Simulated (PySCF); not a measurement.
C4H7ClGe.
Numbering: `[CH2:1]=[CH:2][GeH:3]([Cl:4])[CH:5]=[CH2:6]` (hydrogens: H7, H8 on C1; H9 on C2; H10 on Ge3; H11 on C5; H12, H13 on C6)

Structure used (PBE0-D3(BJ)/def2-SVP), in Å, numbered top down from 1:
```
atom  x, y, z in Å
C1     2.663   -0.553    0.239
C2     1.438   -0.283    0.697
Ge3    0.106    0.598   -0.389
Cl4   -0.317    2.541    0.506
C5    -1.579   -0.350   -0.428
C6    -2.723    0.161    0.031
H7     3.415   -1.060    0.855
H8     2.976   -0.280   -0.775
H9     1.162   -0.569    1.720
H10    0.686    0.860   -1.791
H11   -1.566   -1.365   -0.846
H12   -3.660   -0.406    0.006
H13   -2.766    1.174    0.448
```

Method used: core-valence-separated Tamm–Dancoff BHandHLYP/aug-pcX-1 (pcseg-1 on H, def2-SVPD on Cl, def2-SVPD on Ge) in PySCF, non-relativistic, gas phase, PBE0-D3(BJ)/def2-SVP geometry.

Computed carbon K-edge spectrum, Gaussian lines of 0.5 eV full width, highest printed point 100; it ends one width below the last computed root. BHandHLYP without relativity tends to put these K edges a few eV too low, so spacings mean more than positions.

```json
{"photon energy (eV)": "281.6", "absorption": "1"}
{"photon energy (eV)": "281.7", "absorption": "2"}
{"photon energy (eV)": "281.8", "absorption": "7"}
{"photon energy (eV)": "281.9", "absorption": "18"}
{"photon energy (eV)": "282.0", "absorption": "37"}
{"photon energy (eV)": "282.1", "absorption": "63"}
{"photon energy (eV)": "282.2", "absorption": "87"}
{"photon energy (eV)": "282.3", "absorption": "100"}
{"photon energy (eV)": "282.4", "absorption": "96"}
{"photon energy (eV)": "282.5", "absorption": "78"}
{"photon energy (eV)": "282.6", "absorption": "53"}
{"photon energy (eV)": "282.7", "absorption": "30"}
{"photon energy (eV)": "282.8", "absorption": "14"}
{"photon energy (eV)": "282.9", "absorption": "6"}
{"photon energy (eV)": "283.0", "absorption": "2"}
{"photon energy (eV)": "283.1", "absorption": "0"}
{"photon energy (eV)": "283.2", "absorption": "0"}
{"photon energy (eV)": "283.3", "absorption": "0"}
{"photon energy (eV)": "283.4", "absorption": "0"}
{"photon energy (eV)": "283.5", "absorption": "0"}
{"photon energy (eV)": "283.6", "absorption": "0"}
{"photon energy (eV)": "283.7", "absorption": "0"}
{"photon energy (eV)": "283.8", "absorption": "0"}
{"photon energy (eV)": "283.9", "absorption": "0"}
{"photon energy (eV)": "284.0", "absorption": "0"}
{"photon energy (eV)": "284.1", "absorption": "0"}
{"photon energy (eV)": "284.2", "absorption": "0"}
{"photon energy (eV)": "284.3", "absorption": "0"}
{"photon energy (eV)": "284.4", "absorption": "0"}
{"photon energy (eV)": "284.5", "absorption": "0"}
{"photon energy (eV)": "284.6", "absorption": "0"}
{"photon energy (eV)": "284.7", "absorption": "0"}
{"photon energy (eV)": "284.8", "absorption": "0"}
{"photon energy (eV)": "284.9", "absorption": "0"}
{"photon energy (eV)": "285.0", "absorption": "0"}
{"photon energy (eV)": "285.1", "absorption": "0"}
{"photon energy (eV)": "285.2", "absorption": "0"}
{"photon energy (eV)": "285.3", "absorption": "0"}
{"photon energy (eV)": "285.4", "absorption": "1"}
{"photon energy (eV)": "285.5", "absorption": "4"}
{"photon energy (eV)": "285.6", "absorption": "9"}
{"photon energy (eV)": "285.7", "absorption": "17"}
{"photon energy (eV)": "285.8", "absorption": "27"}
{"photon energy (eV)": "285.9", "absorption": "37"}
{"photon energy (eV)": "286.0", "absorption": "44"}
{"photon energy (eV)": "286.1", "absorption": "45"}
{"photon energy (eV)": "286.2", "absorption": "41"}
{"photon energy (eV)": "286.3", "absorption": "35"}
{"photon energy (eV)": "286.4", "absorption": "30"}
{"photon energy (eV)": "286.5", "absorption": "29"}
{"photon energy (eV)": "286.6", "absorption": "27"}
{"photon energy (eV)": "286.7", "absorption": "25"}
{"photon energy (eV)": "286.8", "absorption": "22"}
```

Task: Where are the maxima, and which lines make them up?

Result: 2 maxima:
- 282.3 eV: C1 (terminal =CH2 carbon), 282.27 eV, f = 0.060, 1s→π*, 27 % of the height at the exact maximum; C2 (alkene CH carbon), 282.38 eV, f = 0.059, 1s→π*, 27 % of the height at the exact maximum; C6 (terminal =CH2 carbon), 282.22 eV, f = 0.063, 1s→π*, 26 % of the height at the exact maximum; C5 (alkene CH carbon), 282.48 eV, f = 0.056, 1s→π*, 21 % of the height at the exact maximum
- 286.1 eV: C5 (alkene CH carbon), 286.12 eV, f = 0.032, 32 % of the height at the exact maximum; C1/C6 (terminal =CH2 carbon), 286.11 eV, f = 0.021, sum of 2, 21 % of the height at the exact maximum; C2/C5 (alkene CH carbon), 285.87 eV, f = 0.029, sum of 2, 20 % of the height at the exact maximum; C2 (alkene CH carbon), 286.07 eV, f = 0.018, 19 % of the height at the exact maximum

Further lines of some strength in the range: C2, 286.44 eV, f = 0.010; C1, 286.59 eV, f = 0.031; C6, 286.64 eV, f = 0.010.

Roots within 0.03 eV on the same or equivalent atoms count as one line; shares under 12 % aren't listed.

Vibrational structure and lifetime widths aren't in the curve. The ionisation threshold wasn't computed; near and above it a finite basis only mimics Rydberg series and continuum. The BHandHLYP/aug-pcX-1 (pcseg-1 on H, def2-SVPD on Cl, def2-SVPD on Ge) calculation is non-relativistic and has no spin–orbit coupling, an omission that weighs most on germanium.

Time: 28 s of wall time. Hardware: one thread of an Arm Neoverse N1, shared host.

One conformer stands for the species.
